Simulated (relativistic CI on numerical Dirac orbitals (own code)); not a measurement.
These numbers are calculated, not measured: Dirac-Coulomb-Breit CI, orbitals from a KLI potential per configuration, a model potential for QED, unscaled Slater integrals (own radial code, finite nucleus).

Configurations in the expansion (outside the closed core 1s2): 2s2, 2s 2p, 2p2, 2p 3s, 2p 3p, 2s 3s, 2s 3p, 2s 3d, 2s 4s, 2s 4p, 2s 4d, 2s 4f, 2s 5s, 2s 5p, 3s2, 2s 5d, 2s 5f, 2s 5g, 3s 3p, 3p2. Levels of other configurations are missing.

At this charge energies of transitions that change n are usually good to better than 1 %, and those within a shell (Δn = 0) to a few per cent.

Outline of the computed level scheme of Cf XCV. Lowest level of each configuration: 2s2 1S_0 at 0.0 eV; 2s 2p 3P°_0 at 293.7 eV; 2p2 3P_0 at 800.1 eV; 2s 3s 3S_1 at 21835.4 eV; 2s 3p 3P°_1 at 21961.9 eV; 2p 3s 3P°_0 at 22186.0 eV; 2p 3p 3D_1 at 22257.0 eV; 2s 3d 3D_1 at 23687.8 eV; 2s 4s 3S_1 at 29184.4 eV.

Some strong electric-dipole decays among the lowest 36 levels: 2s 3d 3D_2 → 2s 2p 3P°_1 (5.6e+15 s⁻¹); 2s 3d 3D_3 → 2s 2p 3P°_2 (5.3e+15 s⁻¹); 2s 3d 1D_2 → 2s 2p 1P°_1 (4.7e+15 s⁻¹); 2s 3d 3D_1 → 2s 2p 3P°_0 (3.7e+15 s⁻¹); 2p 3p 3P_0 → 2s 2p 3P°_1 (3.0e+15 s⁻¹); 2p 3p 3P_1 → 2s 2p 3P°_2 (2.4e+15 s⁻¹); 2p 3p 3D_1 → 2s 2p 3P°_1 (1.9e+15 s⁻¹); 2s 3p 3P°_1 → 2s2 1S_0 (1.9e+15 s⁻¹).

LS names give the leading component of a level, which can be under half, so a name can repeat, a term be missing and a line seem to break the LS rules.

The calculation behind this took 1.5 s (wall time) on one thread (processor not recorded).
